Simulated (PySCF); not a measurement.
C4H9NOSe.
Structure used (GFN2-xTB), in Å, numbered top down from 1:
```
atom  x, y, z in Å
C1    -2.722    1.272    0.123
C2    -1.631    0.405   -0.473
Se3   -0.099    0.217    0.761
C4     0.933   -0.992   -0.410
C5     2.222   -1.467    0.233
N6     2.986   -0.480    0.750
O7     2.550   -2.630    0.243
H8    -3.548    1.360   -0.581
H9    -3.098    0.833    1.045
H10   -2.346    2.269    0.344
H11   -1.993   -0.606   -0.671
H12   -1.241    0.838   -1.397
H13    1.157   -0.443   -1.328
H14    0.307   -1.855   -0.642
H15    2.674    0.476    0.774
H16    3.842   -0.726    1.219
```

A PySCF run (density fitting, gas phase, GFN2-xTB geometry) gave HOMO -3.71 eV, LUMO 3.85 eV, dipole 2.43 D and E = -2658.523 Eh.

Question: Which of these levels was it?
A. PBE0/STO-3G
B. PBE0/pcSseg-1
C. PBE0/def2-SVPD

Answer: A. It is PBE0/STO-3G. All candidates on this geometry:

```json
{"level and settings": "PBE0/def2-SVPD", "kind": "global hybrid", "basis functions": "236", "SCF cycles": "12", "E (Eh)": "-2688.2954", "HOMO (eV)": "-6.42", "LUMO (eV)": "-0.39", "dipole (D)": "3.81"}
{"level and settings": "PBE0/pcSseg-1", "kind": "global hybrid", "basis functions": "188", "SCF cycles": "13", "E (Eh)": "-2688.4856", "HOMO (eV)": "-6.39", "LUMO (eV)": "-0.18", "dipole (D)": "3.72"}
{"level and settings": "PBE0/STO-3G, damping 0.2 at the start, DIIS from the seventh cycle", "kind": "global hybrid", "basis functions": "57", "SCF cycles": "17", "E (Eh)": "-2658.5227", "HOMO (eV)": "-3.71", "LUMO (eV)": "3.85", "dipole (D)": "2.43"}
```

The nearest other candidate, by the summed differences of HOMO and LUMO, is PBE0/pcSseg-1: its HOMO differs by -2.68 eV and its LUMO by -4.03 eV. Cycle counts include a coarse-grid stage where the run had one.

Wall time of the runs with 16 atoms in the input: PBE0/STO-3G indirect spin-spin coupling, 6.9 s; PBE0/pcSseg-1 NMR shielding, 23 s; TDDFT PBE0/def2-SVPD, 36 s. They ran on one thread of Arm Neoverse V2. This isn't a like-for-like benchmark. The hosts were shared, so the times are rough.
